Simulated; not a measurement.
Consider the redistribution: `C[Si](C)(F)[SeH]` + `FC[BH][AlH2]` → `[AlH2][BH]C[SeH]` + `C[Si](C)(F)F`.

Program: an electronic-structure code. Geometries: PBE0-D4/def2-TZVP. ΔE: electronic, gas phase. CCSD(T)/CBS adds triple-zeta CCSD(T) − MP2 to the extrapolated MP2 energy (def2 sets, frozen cores). Functionals use def2-TZVPP. For Se outer-core shells are correlated without core-valence functions, which leaves a few kJ/mol of doubt a bond. Scalar relativity is left out up to krypton. Each species was taken in one conformer, which may not be the lowest. Close contacts that the SMILES don't draw, and that count in the energies: Al···F 2.14 Å in `FC[BH][AlH2]`; Se···Al 2.75 Å in `[AlH2][BH]C[SeH]`.

```tsv
level	ΔE (kcal/mol)
PBE0-D4	-34.2
HF/def2-QZVPP	-34.7
```

What does CCSD(T)/CBS give? (Best estimate.)

The calculation gave: -36.0 kcal/mol. The listed levels differ from it by 1.8, 1.3 kcal/mol.

Largest T1 diagnostic among the species: 0.013.

From PBE to PBE0 (25 % exact exchange), in def2-TZVPP and without D4, ΔE moves by −1.6 kcal/mol. In def2-TZVPP, CCSD(T) changes the Hartree–Fock value by −2.1 kcal/mol (the triples alone add +0.0 kcal/mol) and MP2 changes it by −3.6 kcal/mol.

CCSD(T)/CBS has its own doubt, a few kJ/mol and more with outer-core shells, so smaller differences from it don't rank the levels.

Wall-clock times of runs on species here: PBE0-D4/def2-TZVP vibrational analysis (3 runs), 97 s to 2.4 min each. They ran on 2 to 4 threads of various AMD EPYC and Arm Neoverse processors, plus one NVIDIA H100 GPU for one of the runs. Shared hosts and GPUs; development build.
